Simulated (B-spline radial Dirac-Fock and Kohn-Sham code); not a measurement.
Characteristic X-ray lines: Mt⁸⁹⁺

System: meitnerium as Mt⁸⁹⁺, configuration 1s2 2s2 2p6 3s2 3p6 3d2 (predicted ground configuration).

The run's input, task.json:

```json
{"items": [{
  "Z": 109,
  "q": 89,
  "cfg": [[1, 0, 2], [2, 0, 2], [2, 1, 6], [3, 0, 2], [3, 1, 6], [3, 2, 2]],
  "A": 277,
  "rrms": 6.0196,
  "do": ["binding"]
}]}
```

Launch: `python xray_run.py task.json out`

Calculated with an atomic code on a B-spline grid, using ΔSCF Dirac-Fock with Breit, self-energy and vacuum polarisation, finite nucleus, configuration average. A line energy is the difference of two single-hole energies; the list is a selection of electric-dipole transitions between resolved j subshells. Correlation and solid-state effects are left out.

```csv
line,energy (eV),wavelength (Å)
Kβ1 (K-M3),171780.1,0.072176
Kβ3 (K-M2),169295.3,0.073235
Kα1 (K-L3),152081.6,0.081525
Kα2 (K-L2),142783.5,0.086834
Lβ3 (L1-M3),29985.9,0.41347
Lβ4 (L1-M2),27501.2,0.45083
Lη (L2-M1),26098.2,0.47507
Lℓ (L3-M1),16800.1,0.73800
```
